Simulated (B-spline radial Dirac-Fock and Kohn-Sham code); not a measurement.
## Ac: non-radiative channels of the M4 vacancy

System: neutral actinium in the configuration [Rn] 6d1 7s2.

These are calculated numbers from an atomic code on a B-spline grid; the model is independent-particle radiative and Coulomb Auger rates from relativistic LDA hole-state orbitals, with Dirac-Fock energies. Kinetic energies are configuration averages from the vacuum level; the two-hole energies are estimated from single-hole states.

| transition | kinetic energy (eV) | width (meV) | share (%) |
| --- | --- | --- | --- |
| M4-M5O4 | 39.71 | 174 | 5.3 |
| M4-N1N4 | 1372.3 | 99.5 | 3.1 |
| M4-N3N4 | 1719.1 | 174 | 5.4 |
| M4-N4N4 | 1968.2 | 162 | 5.0 |
| M4-N4N5 | 2003.2 | 318 | 9.8 |
| M4-N4N6 | 2334.8 | 197 | 6.0 |
| M4-N4N7 | 2340.2 | 233 | 7.2 |
| M4-N5N6 | 2367.5 | 230 | 7.1 |
| M4-N6N6 | 2696.3 | 226 | 6.9 |
| M4-N6N7 | 2703.9 | 650 | 20.0 |

The listed channels hold 76 % of the non-radiative rate. Summed by principal shells, of 3.25 eV in all: MNN 79.8 %, MNO 12.3 %, MMO 6.1 %, MNP 0.7 %, MOO 0.7 %, MMP 0.3 %.
